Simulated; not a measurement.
Reactions of C2H9NOSi (`CN[SiH2]OC`).

Gas-phase electronic energies from the program, PBE0-D4/def2-TZVP geometries. CCSD(T)/CBS is the MP2 limit (def2-TZVPP, def2-QZVPP) plus CCSD(T) − MP2 in def2-TZVPP, frozen cores. This one scheme is used for every species, atoms too. Functionals use def2-TZVPP. No spin–orbit coupling; open shells (•) take unrestricted orbitals. Spin–orbit coupling would lower the free atoms: a little for C, O, Si. Bonds to Se are less sure, by a few kJ/mol each and by 10 to 20 or more in all where they break to atoms, as the def2 sets lack core-valence functions. Scalar relativity is left out up to krypton. Each species was taken in one conformer, which may not be the lowest.

```tsv
reaction	MP2/CBS(def2) (kJ/mol)	r2SCAN-D4 (kJ/mol)	CCSD/CBS(def2) (kJ/mol)	PBE0-D4 (kJ/mol)	CCSD(T)/CBS(def2) (kJ/mol)
`CN[SiH2]OC` → 2 C• + 9 H• + N• + O• + Si•	5195	5130	5083	5124	5146
`CN[SiH2]OC` + `CCOCF` → `CCO[SiH2]OC` + `CNCF`	-61	-58	-60	-55	-59
`CN[SiH2]OC` → `CO[SiH](C)N`	-92	-91	-88	-86	-88
`CN[SiH2]OC` → `C[Si](C)(N)O`	-204	-197	-193	-190	-194
`CN[SiH2]OC` + `C[SeH]` → `CO[SiH2][Se]C` + CH₃NH₂	-7	-4	-2	-7	-4
`CN[SiH2]OC` + `[AlH2][SiH]([SiH3])Cl` → `CO[SiH2][AlH2]` + `CN[SiH]([SiH3])Cl`	20	19	19	19	19
`CN[SiH2]OC` → CH₃NH₂ + `CO[SiH]`	266	260	247	251	247
`CN[SiH2]OC` → `C[NH]`• + `CO[SiH2]`•	484	415	447	428	456
`CN[SiH2]OC` → `CO[SiH3]` + `C=N`	207	200	193	207	192
`CN[SiH2]OC` + `C=N` → `C=N[SiH2]NC` + CH₃OH	60	61	63	58	62
```

Largest T1 diagnostic: 0.015, for `CO[SiH]`.

Wall-clock times of runs on species here (5 to 16 atoms): PBE0-D4/def2-TZVPP single point (19 runs), 0.8 to 6.5 s each on 2 to 4 threads, plus one NVIDIA H100 GPU for 5 of the runs; PBE0-D4/def2-TZVP vibrational analysis (14 runs), 11 s to 6.6 min each on 2 to 4 threads, plus one NVIDIA H100 GPU for one of the runs. They ran on various AMD EPYC, Arm Neoverse and Intel Xeon processors (where recorded). Some hosts and some GPUs were shared, and the program was a development build.
